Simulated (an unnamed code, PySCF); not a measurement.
Process, species as SMILES: [C][C][Si] → [C]1[C][Si]1
Geometries: B3LYP-D3(BJ)/def2-TZVP minima from the unnamed code (def2-SVP for the largest species), a single conformer each. At least one Hartree-Fock reference is unstable in the largest basis.

Property: isomerisation energy (0 K, with B3LYP-D3(BJ) harmonic zero-point energies), in kcal/mol. Conventions: valence correlation only, UHF/UKS for unpaired electrons, spin-orbit terms neglected. No relativistic terms. CBS(X,Y): correlation extrapolated as X^-3; Hartree-Fock from the larger set.

| level | program | isomerisation energy (kcal/mol) |
|---|---|---|
| HF-D3(BJ)/def2-TZVPD | PySCF + dftd3 | -2.6 |
| SVWN5/def2-TZVPD | unnamed code | -5.7 |
| revPBE-D4/def2-TZVPD | unnamed code + dftd4 | -1.3 |
| B3LYP-D3(BJ)/def2-TZVPD | unnamed code + dftd3 | 0.5 |
| PBE0-D4/def2-TZVP | unnamed code + dftd4 | -4.2 |
| B2GP-PLYP-D3(BJ)/def2-TZVPD | unnamed code + dftd3 | -2.2 |
| B2PLYP-D4/def2-TZVPD | unnamed code + dftd4 | -1.2 |
| CCSD(T)/cc-pV(T+d)Z | unnamed code | -3.8 |
| CCSD(T) with core electrons (1s frozen past Ne)/cc-pwCVTZ | unnamed code | -4.0 |
| CCSD(T)/CBS(aug-cc-pV(T+d)Z,aug-cc-pV(Q+d)Z) | unnamed code | -5.2 |

The unnamed code is a quantum-chemistry and plane-wave program.
